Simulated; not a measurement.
Reactions of FH3OSi, SMILES `O[SiH2]F`.

Calculated with an electronic-structure code (gas phase, PBE0-D4/def2-TZVP geometries, no zero-point term in ΔE). CCSD(T)/CBS is the MP2 limit (def2-TZVPP, def2-QZVPP) plus CCSD(T) − MP2 in def2-TZVPP, frozen cores. This one scheme is used for every species. DFT in def2-TZVPP. B3LYP here is the variant with VWN-RPA as its local correlation; programs differ in this. No spin–orbit coupling; open shells (•) take unrestricted orbitals. def2 core potentials past Kr. For Br, Ge, I, Te outer-core shells are correlated without core-valence functions, which leaves a few kJ/mol of doubt a bond. Scalar relativity is left out up to krypton. One conformer a species, not always the lowest.

```csv
reaction,CCSD(T)/CBS(def2) (eV)
`O[SiH2]F` + `CN[SiH2]O` → `CN([SiH2]O)[SiH2]F` + H₂O,?
`O[SiH2]F` + `O[SiH2][O][GeH3]` → `O[SiH2]O[SiH2]F` + `[OH][GeH3]`,0.01
`O[SiH2]F` + `[CH3]`• → `O[SiH]F`• + CH₄,-0.49
`O[SiH2]F` + `CC(F)F` → `CC(F)(F)[SiH2]F` + H₂O,?
`O[SiH2]F` + `BrCI` → `O[SiH2]CBr` + `FI`,2.65
`O[SiH2]F` + `[NH2][AlH2]` → `O[SiH2][NH][AlH2]` + H–F,0.83
`O[SiH2]F` + `ClC[SiH2][TeH]` → `O[SiH](F)CCl` + `[SiH3][TeH]`,?
`O[SiH2]F` + `O=C[SiH2][SiH2][SiH3]` → `O=C[SiH2][SiH2]F` + `O[SiH2][SiH3]`,0.59
`O[SiH2]F` + `[SiH3]O[SiH2]S` → `O[SiH2]O[SiH2]S` + `F[SiH3]`,-0.01
`O[SiH2]F` + `CC=N` → `O[SiH3]` + `N=CCF`,2.57
```

Question: Fill in the missing values. (An estimate is asked.)

Answer: the program gave: `O[SiH2]F` + `CN[SiH2]O` → `CN([SiH2]O)[SiH2]F` + H₂O: +0.30 eV; `O[SiH2]F` + `CC(F)F` → `CC(F)(F)[SiH2]F` + H₂O: +1.48 eV; `O[SiH2]F` + `ClC[SiH2][TeH]` → `O[SiH](F)CCl` + `[SiH3][TeH]`: -0.04 eV.

Largest T1 diagnostic: 0.016, for `O=C[SiH2][SiH2][SiH3]`.

Wall-clock times of runs on species here (2 to 14 atoms): PBE0-D4/def2-TZVPP single point (30 runs), 0.15 to 6.5 s each on 2 to 4 threads, plus one NVIDIA H100 GPU for one of the runs; PBE0-D4/def2-TZVP vibrational analysis (26 runs), 0.8 s to 5.7 min each on 2 to 4 threads, plus one NVIDIA H100 GPU for one of the runs. They ran on various AMD EPYC, Arm Neoverse and Intel Xeon processors (where recorded). Some hosts and some GPUs were shared, and the program was a development build.
